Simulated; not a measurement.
Ligand-field states of cis-V(MeOH)2(malonaldehydate)2 (C₈H₁₄O₆V) at its PBE-D4/def2-SVP geometry (relaxed as a quartet).

```xyz
29

V     0.059   -0.116    0.163
O     2.038   -0.752   -0.516
C     2.292   -0.925   -1.914
H     2.047   -1.623   -0.068
H     3.311   -1.338   -2.078
H     2.232    0.079   -2.374
H     1.528   -1.579   -2.385
O    -0.108    1.359   -1.428
C    -0.412    2.715   -1.057
H    -0.801    1.022   -2.030
H    -0.345    3.382   -1.941
H     0.342    3.003   -0.302
H    -1.416    2.787   -0.589
O     0.379   -1.578    1.474
C     0.889   -1.399    2.649
C     1.366   -0.194    3.190
C     1.355    1.046    2.512
O     0.892    1.260    1.335
H     0.960   -2.313    3.283
H     1.781   -0.218    4.208
H     1.782    1.930    3.041
O    -0.670   -1.362   -1.234
C    -1.922   -1.548   -1.478
C    -2.998   -0.935   -0.804
C    -2.855   -0.024    0.265
O    -1.755    0.417    0.762
H    -2.163   -2.263   -2.299
H    -4.019   -1.203   -1.116
H    -3.789    0.370    0.730
```

CASSCF(3,5) on the V 3d shell in def2-SVP, averaged with equal weights over 10 quartets and 12 doublets, then SC-NEVPT2; no spin–orbit coupling. The space holds no ligand orbitals and no second d shell, so covalent complexes are described poorly.

Question: Estimate the states' energies above the lowest.

Answer: 
```csv
state,CASSCF (cm⁻¹),NEVPT2 (cm⁻¹)
quartet 1,0,0
quartet 2,13660,15671
quartet 3,15300,17024
quartet 4,15728,17578
quartet 5,21992,23210
quartet 6,23316,24438
quartet 7,24744,26506
quartet 8,35239,36776
quartet 9,35597,36191
quartet 10,37702,39313
doublet 1,15645,13835
doublet 2,15864,14082
doublet 3,16471,14810
doublet 4,16559,14769
doublet 5,17121,15504
doublet 6,22735,20741
doublet 7,23614,21717
doublet 8,23794,21865
doublet 9,28125,28416
doublet 10,30246,30121
doublet 11,30453,30434
doublet 12,31111,31369
```
The lowest NEVPT2 state is a quartet. It took 5.5 min on 2 threads of AMD EPYC 7R13 on a shared host and a share (18 GiB) of an NVIDIA H100 80GB HBM3, peak host memory 2.7 GiB.
